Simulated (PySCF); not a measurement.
Al(H)2(Cl)(MeCN) (C₂H₅AlClN), SMILES CC#N.[AlH2][Cl] (of its parts, which are bonded in the computed structure), neutral, multiplicity 1. Atoms are numbered in the order given.

```xyz
10

Al     1.0597    -1.0092    -0.0944
H      1.5668    -1.4586     1.3410
H      2.0883    -0.6672    -1.2540
Cl    -0.8026    -1.8861    -0.7361
C     -0.6250     3.2083     0.8517
C     -0.0617     1.9012     0.5670
N      0.3778     0.8608     0.3386
H     -1.7124     3.1843     0.6843
H     -0.1734     3.9616     0.1888
H     -0.4260     3.4804     1.8992
```
Charge 0, spin multiplicity 1.

Geometry: B3LYP-D3(BJ)/def2-SVP. The structure was generated by enumeration; whether it is a known compound was not checked.

Two levels are set side by side: PBE/pcSseg-1 (PySCF) and PBE0/pcSseg-1 (PySCF). GIAO shifts against HCl (³⁵Cl), NH3 (¹⁵N), TMS (¹H), TMS (¹³C) at the same level; non-relativistic, no solvent, atoms listed together averaged. Without spin–orbit terms, shifts of atoms bonded to Cl or Br come out too high at both levels. Differences are taken from unrounded values.

| quantity | PBE0 |
|---|---|
| δ(¹H) of H2, H3 (ppm) | 4.34 |
| δ(³⁵Cl) of Cl4 (ppm) | -54.5 |
| δ(¹³C) of C5 (ppm) | 4.2 |
| δ(¹³C) of C6 (ppm) | 128.2 |
| δ(¹⁵N) of N7 (ppm) | 243.6 |

What does PBE give, and how far is it from PBE0? (An estimate is asked for; the answer gives what the named calculation found.)


| quantity | PBE | PBE minus PBE0 |
|---|---|---|
| δ(¹H) of H2, H3 (ppm) | 4.52 | 0.18 |
| δ(³⁵Cl) of Cl4 (ppm) | -40.2 | 14.3 |
| δ(¹³C) of C5 (ppm) | 3.8 | -0.3 |
| δ(¹³C) of C6 (ppm) | 125.3 | -2.9 |
| δ(¹⁵N) of N7 (ppm) | 243.8 | 0.2 |

Rough cost on one machine, each run with all the roots and properties that it gave: PBE0 against PBE within a factor of 2.
